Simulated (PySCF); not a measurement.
Electric field gradients and quadrupole coupling constants

Species: Al(SbMe3)F3, C3H9AlF3Sb.
Z-matrix (Å and degrees, PBE0-D3(BJ)/def2-SVP geometry), rows numbered from 1:
```
Al
Sb  1  2.7147
C   2  2.1362  1  115.68
C   2  2.1357  1  116.36  3   118.01
C   2  2.1370  1  119.21  3  -120.70
H   3  1.0987  2  110.24  1   178.58
H   3  1.0987  2  108.96  1    57.97
H   3  1.0985  2  109.16  1   -60.79
H   4  1.0986  2  109.01  1   -57.56
H   4  1.0986  2  109.21  1    61.24
H   4  1.0988  2  110.27  1  -178.14
H   5  1.0986  2  109.18  1   -59.10
H   5  1.0985  2  109.19  1    59.99
H   5  1.0987  2  109.89  1  -179.53
F   1  1.6692  2  100.75  3    59.07
F   1  1.6704  2   99.07  3   -60.35
F   1  1.6688  2  101.71  3   179.53
```

Field gradients from the PBE0/pcSseg-1 (pcSseg-2 on Al, def2-TZVP on Sb) density (PySCF, non-relativistic but for the core potentials past Kr), principal values in atomic units, ordered |Vxx| ≤ |Vyy| ≤ |Vzz|:

```tsv
atom	Vxx	Vyy	Vzz
Al1	-0.3010	-0.3089	0.6099
```

Find the asymmetry η = (Vxx − Vyy)/Vzz and the couplings χ = eQV/h (234.96 MHz × Q in barn × V in au), with Q(27Al) = 0.1466 b.

| atom | environment | nucleus | η | χzz (MHz) | χxx (MHz) | χyy (MHz) |
| --- | --- | --- | --- | --- | --- | --- |
| Al1 | aluminium bonded to 3 F and Sb | 27Al | 0.01 | 21.01 | -10.37 | -10.64 |

The gradient is axial or nearly so (η below 0.05) at Al1. 

What is Vzz at Al1 in SI units (1 au = 9.71736 × 10²¹ V/m²)?

0.6099 au = 5.927 × 10²¹ V/m².

And the gradient at the other heavy atoms, for which no coupling is worked out here?

```json
{"atom": "C3", "environment": "carbon bonded to Sb and 3 H", "Vzz (au)": "0.113", "η": "0.04"}
{"atom": "C4", "environment": "carbon bonded to Sb and 3 H", "Vzz (au)": "0.112", "η": "0.04"}
{"atom": "C5", "environment": "carbon bonded to Sb and 3 H", "Vzz (au)": "0.113", "η": "0.03"}
{"atom": "F15", "environment": "fluorine bonded to Al", "Vzz (au)": "0.683", "η": "0.29"}
{"atom": "F16", "environment": "fluorine bonded to Al", "Vzz (au)": "0.680", "η": "0.30"}
{"atom": "F17", "environment": "fluorine bonded to Al", "Vzz (au)": "0.686", "η": "0.28"}
```

Isolated species at its PBE0-D3(BJ)/def2-SVP geometry, gas phase. Atoms past krypton carry effective core potentials; spin–orbit coupling is left out. The basis is small and wasn't made for field gradients, so the couplings can be 20 % off.

Cost: the PySCF run behind this (17 atoms in its input) took 59 s (wall time) on one thread of Arm Neoverse V2, with a peak memory of 1.3 GiB. The host was shared with other jobs.
